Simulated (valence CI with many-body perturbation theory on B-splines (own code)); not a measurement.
E1 transitions of Rg IX

Calculated by valence CI with perturbative core correlation (CI+MBPT): three valence electrons over a frozen Dirac-Fock core [Rn] 5f14, radial functions for each j: 9 s, 9 p, 10 d, 8 f, 5 g, 3 h, 1 i, with the one-electron correlation potential Σ1, the two-electron term Σ2, the three-electron term Σ3, Breit, model QED; selected CI, second order for the rest, scaled by the run's own slope (own B-spline code, finite nucleus).

No measured levels were compared; by estimate terms of the open shell hold to 2 to 4 % of their energy, and close levels can change places; different configurations can be misplaced against each other by 1,000 to 8,000 cm⁻¹. Core correlation moves these levels by up to 16000 cm⁻¹, and in measured spectra 5 to 20 % of such shifts remained as error; rates that hang on mixing are uncertain with them. The list stops below the first excitations out of the core. The start configuration was taken from a lighter ion of the sequence.

Lines 151 to 200 of 203 in falling wavelength, among levels below 36.683 eV, chosen from the strongest by gf and those to the six lowest levels. Wavelengths and rates use the calculated energies, so an error of 2000 cm⁻¹ moves a line at 50.28 nm by 1 % and its rate by three times that or more. Electric multipoles are in the length gauge, E1 and E2 with the static RPA response of the core. Weak lines are less certain than strong ones. Lines between different terms over intervals too small for the method are left out, as are lines whose strength nearly cancels. The highest levels of a list are the least certain.

Levels are named by their leading jj configuration (3d3/2^4 stands for four electrons in 3d with j = 3/2), which in mixed levels can hold well under half, so a name can repeat and another be missing. Letters in brackets count levels of one name in rising energy.

| λ vac (nm) | Upper | Lower | A (s⁻¹) | S (a.u.) |
| --- | --- | --- | --- | --- |
| 50.28 | (6d3/2^2 7p1/2) J=1/2 | (6d3/2^2 6d5/2) J=1/2 | 1.04e+08 | 1.30e-02 |
| 50.20 | (6d3/2 6d5/2 7p1/2) J=5/2 [b] | (6d3/2 6d5/2^2) J=7/2 [a] | 1.82e+08 | 6.82e-02 |
| 49.55 | (6d3/2 6d5/2 7p1/2) J=3/2 [a] | (6d3/2^2 6d5/2) J=5/2 [b] | 1.27e+07 | 3.05e-03 |
| 49.33 | (6d3/2 6d5/2 7p1/2) J=7/2 [b] | (6d3/2 6d5/2^2) J=7/2 [a] | 1.28e+07 | 6.05e-03 |
| 49.25 | (6d3/2^2 7p1/2) J=1/2 | (6d3/2^2 6d5/2) J=3/2 | 1.24e+08 | 1.46e-02 |
| 48.38 | (6d3/2 6d5/2 7p1/2) J=5/2 [b] | (6d3/2^2 6d5/2) J=5/2 [b] | 9.25e+08 | 3.10e-01 |
| 47.79 | (6d5/2^2 7p1/2) J=7/2 | (6d3/2 6d5/2^2) J=7/2 [b] | 9.16e+08 | 3.95e-01 |
| 47.57 | (6d3/2 6d5/2 7p1/2) J=7/2 [b] | (6d3/2^2 6d5/2) J=5/2 [b] | 2.64e+09 | 1.12e+00 |
| 47.38 | (6d3/2 6d5/2 7p1/2) J=3/2 [b] | (6d3/2^2 6d5/2) J=5/2 [b] | 3.30e+09 | 6.94e-01 |
| 47.20 | (6d5/2^2 7p1/2) J=7/2 | (6d3/2 6d5/2^2) J=5/2 [b] | 4.19e+07 | 1.74e-02 |
| 47.19 | (6d5/2^2 7p1/2) J=9/2 | (6d3/2 6d5/2^2) J=7/2 [b] | 9.24e+07 | 4.79e-02 |
| 47.12 | (6d3/2^2 7p1/2) J=5/2 | (6d3/2^3) J=3/2 | 1.85e+09 | 5.72e-01 |
| 47.09 | (6d3/2 6d5/2 7p1/2) J=7/2 [a] | (6d3/2^2 6d5/2) J=9/2 | 2.07e+09 | 8.54e-01 |
| 46.78 | (6d3/2 6d5/2 7p1/2) J=7/2 [a] | (6d3/2^2 6d5/2) J=7/2 | 1.27e+09 | 5.14e-01 |
| 46.57 | (6d3/2 6d5/2 7p1/2) J=5/2 [a] | (6d3/2^2 6d5/2) J=7/2 | 5.52e+07 | 1.65e-02 |
| 46.32 | (6d5/2^2 7p1/2) J=7/2 | (6d3/2 6d5/2^2) J=5/2 [a] | 2.99e+09 | 1.18e+00 |
| 45.89 | (6d3/2 6d5/2 7p1/2) J=5/2 [a] | (6d3/2^2 6d5/2) J=3/2 | 3.31e+09 | 9.47e-01 |
| 45.65 | (6d5/2^2 7p1/2) J=9/2 | (6d3/2 6d5/2^2) J=11/2 | 5.50e+09 | 2.58e+00 |
| 45.36 | (6d3/2 6d5/2 7p1/2) J=3/2 [a] | (6d3/2^2 6d5/2) J=1/2 | 3.91e+09 | 7.21e-01 |
| 45.05 | (6d3/2^2 7p1/2) J=3/2 | (6d3/2^3) J=3/2 | 1.06e+10 | 1.92e+00 |
| 44.92 | (6d3/2 6d5/2 7p1/2) J=7/2 [a] | (6d3/2^2 6d5/2) J=5/2 [a] | 1.63e+09 | 5.84e-01 |
| 44.90 | (6d3/2 6d5/2 7p1/2) J=1/2 | (6d3/2^2 6d5/2) J=1/2 | 1.84e+09 | 1.65e-01 |
| 44.74 | (6d3/2 6d5/2 7p1/2) J=5/2 [a] | (6d3/2^2 6d5/2) J=5/2 [a] | 4.30e+09 | 1.14e+00 |
| 44.65 | (6d3/2 6d5/2 7p1/2) J=9/2 | (6d3/2^2 6d5/2) J=9/2 | 5.62e+09 | 2.47e+00 |
| 44.52 | (6d3/2 6d5/2 7p1/2) J=3/2 [a] | (6d3/2^2 6d5/2) J=3/2 | 5.65e+08 | 9.84e-02 |
| 44.36 | (6d3/2 6d5/2 7p1/2) J=9/2 | (6d3/2^2 6d5/2) J=7/2 | 8.57e+08 | 3.69e-01 |
| 44.33 | (6d5/2^2 7p1/2) J=7/2 | (6d3/2 6d5/2^2) J=9/2 | 3.13e+09 | 1.07e+00 |
| 44.19 | (6d3/2 6d5/2 7p1/2) J=5/2 [b] | (6d3/2^2 6d5/2) J=7/2 | 6.94e+09 | 1.77e+00 |
| 44.07 | (6d3/2 6d5/2 7p1/2) J=1/2 | (6d3/2^2 6d5/2) J=3/2 | 6.36e+09 | 5.37e-01 |
| 43.81 | (6d5/2^2 7p1/2) J=9/2 | (6d3/2 6d5/2^2) J=9/2 | 3.45e+09 | 1.43e+00 |
| 43.79 | (6d3/2 6d5/2 7p1/2) J=7/2 [b] | (6d3/2^2 6d5/2) J=9/2 | 5.41e+09 | 1.79e+00 |
| 43.60 | (6d5/2^2 7p1/2) J=7/2 | (6d3/2 6d5/2^2) J=7/2 [a] | 4.13e+09 | 1.35e+00 |
| 43.58 | (6d3/2 6d5/2 7p1/2) J=5/2 [b] | (6d3/2^2 6d5/2) J=3/2 | 6.55e+07 | 1.60e-02 |
| 43.54 | (6d3/2 6d5/2 7p1/2) J=3/2 [b] | (6d3/2^2 6d5/2) J=1/2 | 8.49e+08 | 1.38e-01 |
| 43.52 | (6d3/2 6d5/2 7p1/2) J=7/2 [b] | (6d3/2^2 6d5/2) J=7/2 | 4.10e+09 | 1.33e+00 |
| 43.44 | (6d3/2 6d5/2 7p1/2) J=3/2 [a] | (6d3/2^2 6d5/2) J=5/2 [a] | 3.03e+09 | 4.91e-01 |
| 43.10 | (6d5/2^2 7p1/2) J=9/2 | (6d3/2 6d5/2^2) J=7/2 [a] | 6.20e+08 | 2.45e-01 |
| 42.76 | (6d3/2 6d5/2 7p1/2) J=3/2 [b] | (6d3/2^2 6d5/2) J=3/2 | 3.69e+09 | 5.70e-01 |
| 42.53 | (6d3/2 6d5/2 7p1/2) J=5/2 [b] | (6d3/2^2 6d5/2) J=5/2 [a] | 3.10e+09 | 7.07e-01 |
| 42.44 | (6d3/2^2 7p1/2) J=1/2 | (6d3/2^3) J=3/2 | 8.90e+09 | 6.72e-01 |
| 42.22 | (6d5/2^2 7p1/2) J=7/2 | (6d3/2^2 6d5/2) J=5/2 [b] | 1.47e+08 | 4.36e-02 |
| 41.91 | (6d3/2 6d5/2 7p1/2) J=7/2 [b] | (6d3/2^2 6d5/2) J=5/2 [a] | 7.44e+07 | 2.16e-02 |
| 41.76 | (6d3/2 6d5/2 7p1/2) J=3/2 [b] | (6d3/2^2 6d5/2) J=5/2 [a] | 2.81e+09 | 4.04e-01 |
| 39.92 | (6d3/2 6d5/2 7p1/2) J=5/2 [a] | (6d3/2^3) J=3/2 | 5.44e+07 | 1.02e-02 |
| 39.22 | (6d5/2^2 7p1/2) J=7/2 | (6d3/2^2 6d5/2) J=9/2 | 3.22e+07 | 7.67e-03 |
| 39.00 | (6d5/2^2 7p1/2) J=7/2 | (6d3/2^2 6d5/2) J=7/2 | 2.04e+05 | 4.78e-05 |
| 38.88 | (6d3/2 6d5/2 7p1/2) J=3/2 [a] | (6d3/2^3) J=3/2 | 1.04e+08 | 1.21e-02 |
| 38.81 | (6d5/2^2 7p1/2) J=9/2 | (6d3/2^2 6d5/2) J=9/2 | 2.18e+08 | 6.29e-02 |
| 38.60 | (6d5/2^2 7p1/2) J=9/2 | (6d3/2^2 6d5/2) J=7/2 | 2.57e+08 | 7.29e-02 |
| 38.54 | (6d3/2 6d5/2 7p1/2) J=1/2 | (6d3/2^3) J=3/2 | 2.37e+08 | 1.34e-02 |

Run time: the run behind this took 2.9 min of wall time on one thread of Intel Xeon at 2.3 GHz. The host was shared with other jobs, which can slow a run.
